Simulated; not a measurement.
Reactions of `CCCCC(C)=O`.

Computed with an electronic-structure code on PBE0-D4/def2-TZVP structures; ΔE is electronic, products minus reactants. CCSD(T)/CBS adds triple-zeta CCSD(T) − MP2 to the extrapolated MP2 energy (def2 sets, frozen cores). This one scheme is used for every species, atoms too. For atomizations the MP2-based limit and the directly extrapolated one differ by several kJ/mol either way, and by 10 to 25 for some Ge, Se and Sn compounds, so smaller differences from it don't rank the levels. No spin–orbit coupling; open shells (•) take unrestricted orbitals. Spin–orbit coupling would lower the free atoms: a little for C, O. Bonds to Br are less sure, by a few kJ/mol each and by 10 to 20 or more in all where they break to atoms, as the def2 sets lack core-valence functions. Scalar relativity is left out up to krypton. One conformer a species, not always the lowest.

Q: Order these by ΔE at CCSD(T)/CBS, lowest first. (Best estimate.)
A. `CCCCC(C)=O` + `C=CC(=O)O` → `C=CC(=O)OCCCC` + `CC=O`
B. `CCCCC(C)=O` → 6 C• + 12 H• + O•
C. `CCCCC(C)=O` + H₂ → `CCCCC=O` + CH₄
D. `CCCCC(C)=O` + `C=CCS` → `C=CCSCC` + `CCC(C)=O`
E. `CCCCC(C)=O` + CH₄ → `CCCC(C)=O` + `CC`
F. `CCCCC(C)=O` + H₂ → `CCC(C)=O` + `CC`
G. `CCCCC(C)=O` + `[NH2][AlH][Br]` → `[CH3][Al]([NH2])[Br]` + `CCCC(C)=O`
H. `CCCCC(C)=O` + `OB(O)Cl` → `COB(O)Cl` + `CCCCC=O`

A: F (-0.60 eV), G (-0.45 eV), C (-0.36 eV), D (-0.07 eV), E (+0.14 eV), A (+0.64 eV), H (+0.90 eV), B (+80.71 eV).

Largest T1 diagnostic: 0.015, for `C=CC(=O)O`.

Wall-clock times of runs on species here (2 to 21 atoms): PBE0-D4/def2-TZVP relaxation (16 runs), 0.15 to 71 s each on 2 to 5 threads, plus one NVIDIA H100 GPU for 6 of the runs; PBE0-D4/def2-TZVP vibrational analysis (11 runs), 0.15 s to 4 min each on 2 to 4 threads, plus one NVIDIA H100 GPU for one of the runs. They ran on various AMD EPYC, Arm Neoverse and Intel Xeon processors (where recorded). Some hosts and some GPUs were shared, and the program was a development build.
